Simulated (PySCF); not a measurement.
Al(H)(Me)2(PH3) (C2H10AlP), SMILES P.[CH3][AlH][CH3] (of its parts, which are bonded in the computed structure), neutral, multiplicity 1.

Coordinates come from a B3LYP-D3(BJ)/def2-SVP optimisation.

Calculation: CAM-B3LYP/def2-TZVP (PySCF).

Symmetry labels are those of the subgroup Cs that the program uses (full group Cs).

Computed valence orbital energies around the gap with their symmetry:
| orbital | symmetry | energy (eV) |
|---|---|---|
| HOMO−7 | A' | -12.69 |
| HOMO−6 | A' | -12.04 |
| HOMO−5 | A' | -11.94 |
| HOMO−4 | A" | -11.73 |
| HOMO−3 | A" | -11.71 |
| HOMO−2 | A' | -9.78 |
| HOMO−1 | A' | -8.74 |
| HOMO | A" | -8.58 |
| LUMO | A' | 0.87 |
| LUMO+1 | A" | 0.90 |
| LUMO+2 | A' | 1.12 |
| LUMO+3 | A' | 1.82 |
